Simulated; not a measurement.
Two members of one family (Oligo(thiazole), donor-acceptor), computed with an electronic-structure code in the gas phase. Binding counts from free atoms in the multiplicity of their measured ground term, without zero-point energy. The structures are stationary points that may keep the symmetry of their start.

First: CN(C)c1ncc(-c2ncc(-c3ncc(-c4ncc(C#N)s4)s3)s2)s1 (singlet, charge 0, PBE-D4/def2-SVP geometry).

Cartesian coordinates in Å:
```
C -3.2263 6.4611 -2.0282
N -2.1832 5.4458 -2.0236
C -0.8781 5.7818 -2.5560
C -2.3759 4.2884 -1.3383
N -3.5172 3.9313 -0.7688
C -3.4104 2.7119 -0.1880
C -2.1727 2.0743 -0.2735
C -1.8177 0.7888 0.2522
N -2.6395 0.0119 0.9487
C -2.0394 -1.1411 1.3159
C -0.7088 -1.3118 0.9162
C 0.1337 -2.4434 1.1849
N -0.2456 -3.5080 1.8806
C 0.7466 -4.4184 1.9762
C 1.9549 -4.0953 1.3486
C 3.1495 -4.8978 1.3119
N 3.2578 -6.0850 1.8956
C 4.4836 -6.6203 1.7064
C 5.3841 -5.8579 0.9550
C 6.7175 -6.1657 0.6031
N 7.8267 -6.4307 0.3116
S 4.6077 -4.3660 0.4673
S 1.8031 -2.5277 0.5922
S -0.2010 0.0956 0.0110
S -1.0526 3.1108 -1.1534
H -4.1570 6.0072 -1.6434
H -2.9523 7.3242 -1.3814
H -3.3908 6.8323 -3.0605
H -0.3953 4.8820 -2.9925
H -0.1958 6.2037 -1.7807
H -0.9946 6.5305 -3.3630
H -4.2694 2.2547 0.3247
H -2.5789 -1.9005 1.8996
H 0.6010 -5.3625 2.5210
H 4.7362 -7.6044 2.1285
```

```csv
level,HOMO (eV),LUMO (eV),gap (eV),binding per atom (eV)
PBE-D4/def2-SVP,-4.94,-3.35,1.59,5.28
PBE0-D4/def2-SVP,-5.79,-2.88,2.91,5.09
```

Second: CN(C)c1ncc(-c2ncc(-c3ncc(-c4ncc(-c5ncc(-c6ncc(C#N)s6)s5)s4)s3)s2)s1 (singlet, charge 0, PBE-D4/def2-SVP geometry).

Cartesian coordinates in Å:
```
C 2.2418 4.6498 10.0413
N 1.3837 3.9829 9.0749
C -0.0510 4.0157 9.2684
C 1.9091 3.5579 7.8938
N 3.2006 3.5575 7.6012
C 3.4164 3.0447 6.3641
C 2.2980 2.6363 5.6408
C 2.2709 2.0669 4.3227
N 3.3623 1.8571 3.5908
C 3.0471 1.3161 2.3939
C 1.6905 1.0815 2.1454
C 1.0338 0.5288 0.9955
N -0.2838 0.3646 0.9049
C -0.6269 -0.1751 -0.2858
C 0.4185 -0.4520 -1.1718
C 0.4018 -1.0163 -2.4919
N 1.4827 -1.2158 -3.2339
C 1.1718 -1.7603 -4.4315
C -0.1853 -2.0086 -4.6673
C -0.7597 -2.5822 -5.8570
N -0.0367 -2.9427 -6.9123
C -0.8211 -3.4540 -7.8863
C -2.1932 -3.5110 -7.6195
C -3.2827 -3.9917 -8.4248
N -4.5516 -3.9907 -8.0365
C -5.3648 -4.5014 -8.9888
C -4.7429 -4.9232 -10.1668
C -5.3339 -5.4909 -11.3191
N -5.8314 -5.9630 -12.2747
S -3.0188 -4.6446 -10.0461
S -2.4940 -2.8684 -6.0228
S -1.1114 -1.5135 -3.2728
S 1.9363 0.0085 -0.4340
S 0.7596 1.5871 3.5385
S 0.8536 2.9314 6.6042
H 2.0402 4.2594 11.0607
H 3.2933 4.4530 9.7697
H 2.0715 5.7506 10.0445
H -0.5321 4.8880 8.7653
H -0.5165 3.0878 8.8734
H -0.2728 4.0716 10.3518
H 4.4355 2.9605 5.9604
H 3.8445 1.0827 1.6724
H -1.6863 -0.3729 -0.5130
H 1.9509 -1.9923 -5.1714
H -0.3680 -3.7998 -8.8292
H -6.4495 -4.5702 -8.8213
```

Problem. Estimate how these quantities change from the first to the second (second minus first).

Solution. 
```json
{"level": "PBE-D4/def2-SVP", "Δ HOMO (eV)": "0.10", "Δ LUMO (eV)": "-0.23", "Δ gap (eV)": "-0.33", "Δ binding per atom (eV)": "0.10"}
{"level": "PBE0-D4/def2-SVP", "Δ HOMO (eV)": "0.11", "Δ LUMO (eV)": "-0.25", "Δ gap (eV)": "-0.37", "Δ binding per atom (eV)": "0.09"}
```

Run times: 13 timed runs behind this (inputs of 35 to 47 atoms) took 3.7 to 53 s of wall time each (median 8 s), on one NVIDIA H100 GPU, with 2 threads of AMD EPYC 7R13. Among them: PBE-D4/def2-SVP single point (5 runs), 4.2 to 8.6 s each; PBE0-D4/def2-SVP single point (5 runs), 3.7 to 14 s each; PBE-D4/def2-SVP relaxation (2 runs), 30 to 53 s each. Launch command of the longest: `dft run in.yaml --threads 2 --pin off --events-out ev --progress --plain --max-ram 22528MiB --backend cuda --devices 0, --max-vram 18GiB`. The times give a sense of scale, and aren't a controlled comparison. The hosts and some GPUs were shared with other jobs. The program was a development build.
